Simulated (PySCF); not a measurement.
H₃NZn (SMILES [NH2][ZnH]), singlet, geometry from GFN2-xTB (such geometries of metal compounds can be far from the true shape).

Here is a job for PySCF.
```python
from pyscf import gto, scf, solvent

mol = gto.M(
    atom='''
Zn   -0.19755425   -0.03255506   -0.34431792
H    -1.14771805   -0.19598852   -1.46956082
N     0.69019226    0.11354142    1.21809065
H     1.26971952   -0.60242036    1.62601142
H     0.97328025    0.98027079    1.64645250
''',
    basis='def2-svp',
    verbose=3,
)

mf = scf.RHF(mol)
mf = mf.PCM()
mf.with_solvent.method = 'IEF-PCM'
mf.with_solvent.eps = 32.613
mf.kernel()
```

Question: Estimate the dipole moment that HF/def2-SVP, IEF-PCM(methanol) in PySCF returns for this input.

Answer: 1.42 D

Question: What is the computed HOMO-LUMO gap (HF/def2-SVP, IEF-PCM(methanol))?

Answer: 12.76 eV

Question: Roughly what does it cost on one core?

Answer: roughly 13 core-seconds.
